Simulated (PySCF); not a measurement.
The gradient vanishes at this geometry of Hg2Cl2.

```xyz
4

Hg     0.0000     0.0000    -1.2999
Hg     0.0000     0.0000     1.2999
Cl     0.0000     0.0000    -3.6299
Cl     0.0000     0.0000     3.6299
```
Charge 0, spin multiplicity 1.

Minimum or saddle, according to PBE0-D3(BJ)/def2-SVP with def2 ECPs, restricted, density fitting as run in PySCF 2.14.0?

Minimum. Harmonic wavenumbers (cm⁻¹): 49, 49, 84, 84, 149, 339, 356. Grid noise in these wavenumbers is a few cm⁻¹. Another start of this set ends 2.78 kJ/mol lower at this level (Cl2Hg + Hg, closest contact Hg···Hg 3.42 Å; C2v). Spin–orbit coupling is left out, which matters for heavy atoms.
